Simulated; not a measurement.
C2H5GaO can be A, `[CH3][GaH][CH]=O`, or B, `C[C](=O)[GaH2]`.

Program: an electronic-structure code. Geometries: PBE0-D4/def2-TZVP. ΔE: electronic, gas phase. CCSD(T)/CBS is the MP2 limit (def2-TZVPP, def2-QZVPP) plus CCSD(T) − MP2 in def2-TZVPP, frozen cores. DFT in def2-TZVPP. B3LYP here is the variant with VWN-RPA as its local correlation; programs differ in this. For Ga outer-core shells are correlated without core-valence functions, which leaves a few kJ/mol of doubt a bond. Scalar relativity is left out up to krypton. One conformer a species, not always the lowest.

Task: Which isomer does CCSD(T)/CBS put lower? Give the gap. (An estimate is asked.)

Result: The calculation gave: B, by 2.0 kJ/mol.

Task: Give E(B) − E(A) in kJ/mol with BLYP-D4, PBE0-D4, CCSD(T)/def2-SVP, B3LYP-D4, B3LYP, r2SCAN-D4, CCSD(T)/def2-TZVPP. (An estimate is asked.)

Result: The calculation gave: BLYP-D4 -9.1, PBE0-D4 -8.6, CCSD(T)/def2-SVP -13.1, B3LYP-D4 -7.6, B3LYP -6.1, r2SCAN-D4 -11.6, CCSD(T)/def2-TZVPP -2.3. None reverses the order clearly.

Task: Does the order hold for the free energy at 298.15 K (harmonic terms from PBE0-D4)? (An estimate is asked.)

Result: The calculation gave: Too close to call: G(B) − G(A) = +1.0 kJ/mol, for one conformer each. Modes under 60 cm⁻¹, often nearly free rotors, make the harmonic entropy too high.

Largest T1 diagnostic: 0.017.

At CCSD(T), def2-SVP lies −11.0 kJ/mol from the extrapolated value and def2-TZVPP −0.3 kJ/mol. Leaving LDA and LC-ωPBE aside and taking each functional with its dispersion term where it has one, the values, not all of them listed here, spread over 14.2 kJ/mol, from B97M-V to B2PLYP. LDA lies −12.2 kJ/mol from PBE without D4.

Wall times of runs on species here (9 atoms): BLYP-D4/def2-TZVPP single point (2 runs), 2.5 to 3.1 s each; PBE0-D4/def2-TZVPP single point (2 runs), 3.8 to 5.5 s each; r2SCAN-D4/def2-TZVPP single point (2 runs), 6.5 s each; B97M-V/def2-TZVPP single point (2 runs), 11 to 13 s each; CCSD(T)/def2-TZVPP single point (2 runs), 98 s to 2.5 min each; PBE0-D4/def2-TZVP relaxation (2 runs), 1.7 to 4.2 min each. They ran on 2 threads of Arm Neoverse V2 or Intel Xeon Platinum 8375C. The hosts were shared, so the times are rough. The program was a development build.
